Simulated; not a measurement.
The astatine ion At2+, 83 electrons, occupied as [Hg] 6p2 6d1 (not the ground configuration). Calculated with a radial shooting solver on a logarithmic mesh with Libxc functionals: scalar-relativistic Kohn-Sham, PBE, spin-polarised, spherical densities, point nucleus; open shells are filled with parallel spins first (spin-orbit coupling, left out, can overturn this in heavy ions).

Local quantities along the radius. ELF = 1/(1 + alpha^2) is the electron localisation function; alpha = (tau - tau_W)/tau_unif compares the Pauli kinetic energy density with that of the uniform gas (summed over spins); -r V(r) is the screened charge that the Kohn-Sham potential of spin up presents (atomic units); 4 pi r^2 rho is in e/bohr; r v_xc is r times the local exchange-correlation potential of spin up (hartree bohr). tau is taken from the large components.

r (bohr),ELF,alpha,-r V(r),4 pi r^2 rho,r v_xc
0.001525,0.999,0.02596,84.17,26.30,-0.1876
0.00179,0.999,0.02832,84.02,32.28,-0.2044
0.0021,0.999,0.03133,83.83,39.30,-0.2235
0.002464,0.999,0.03524,83.62,47.42,-0.2448
0.002892,0.998,0.04038,83.38,56.58,-0.2684
0.003394,0.998,0.04725,83.09,66.67,-0.2939
0.003951,0.997,0.05611,82.77,76.85,-0.3198
0.004637,0.995,0.06904,82.39,87.76,-0.3484
0.005441,0.992,0.08761,81.94,98.26,-0.3776
0.006385,0.987,0.1150,81.43,107.6,-0.4067
0.007493,0.976,0.1568,80.84,114.8,-0.4346
0.008793,0.953,0.2220,80.17,119.0,-0.4601
0.01032,0.904,0.3257,79.41,119.9,-0.4823
0.01211,0.806,0.4900,78.53,117.6,-0.5004
0.0141,0.657,0.7222,77.59,113.2,-0.5139
0.01654,0.482,1.038,76.47,108.4,-0.5254
0.01941,0.363,1.326,75.20,106.0,-0.5373
0.02278,0.336,1.407,73.79,108.8,-0.5617
0.02673,0.402,1.220,72.22,118.3,-0.6157
0.03137,0.536,0.9296,70.48,133.4,-0.6950
0.03682,0.669,0.7041,68.55,149.9,-0.7775
0.04321,0.737,0.5969,66.40,161.2,-0.8452
0.0503,0.729,0.6103,64.17,162.1,-0.8865
0.05903,0.629,0.7681,61.60,152.2,-0.9026
0.06927,0.460,1.085,58.81,137.3,-0.8983
0.08129,0.353,1.355,55.81,128.2,-0.9030
0.09539,0.401,1.223,52.65,132.4,-0.9757
0.1119,0.566,0.8764,49.34,146.0,-1.105
0.1314,0.693,0.6649,45.87,154.1,-1.208
0.1542,0.693,0.6661,42.25,143.6,-1.239
0.1795,0.539,0.9252,38.72,118.7,-1.196
0.2106,0.324,1.445,34.92,94.82,-1.121
0.2471,0.328,1.431,31.17,89.78,-1.169
0.29,0.545,0.9137,27.51,100.1,-1.349
0.3403,0.701,0.6537,23.94,105.7,-1.478
0.3994,0.701,0.6528,20.59,92.94,-1.489
0.4687,0.562,0.8831,17.57,67.60,-1.387
0.55,0.361,1.331,14.88,45.21,-1.246
0.6403,0.326,1.440,12.64,34.20,-1.192
0.7514,0.500,1.000,10.62,30.08,-1.265
0.8818,0.655,0.7265,8.849,26.64,-1.312
1.035,0.649,0.7347,7.320,20.92,-1.275
1.214,0.536,0.9301,6.070,14.43,-1.179
1.425,0.408,1.204,5.104,9.254,-1.080
1.672,0.368,1.310,4.400,5.956,-1.023
1.962,0.433,1.145,3.910,3.969,-1.012
2.285,0.504,0.9930,3.562,2.701,-0.9940
2.681,0.466,1.071,3.257,1.713,-0.9291
3.146,0.317,1.469,2.994,1.004,-0.8184
3.692,0.168,2.226,2.779,0.5441,-0.6928
4.333,0.080,3.391,2.619,0.2725,-0.5815
5.085,0.035,5.233,2.517,0.1224,-0.5032
5.967,0.013,8.799,2.462,0.04628,-0.4577
7.002,0.003,17.58,2.386,0.01348,-0.3850
8.152,0.001,42.40,2.270,0.003029,-0.2696
9.566,0.000,141.6,2.152,0.0004187,-0.1517

On this mesh the ELF has minima near r = 0.023, 0.081, 0.21, 0.64, 1.7 bohr, which separate the shells, and maxima near 0.043 (0.74), 0.13 (0.69), 0.40 (0.70), 0.88 (0.65), 2.3 (0.50).

The calculation behind this took 0.35 s of wall time on one thread of Arm Neoverse V2. The host was shared with other jobs.
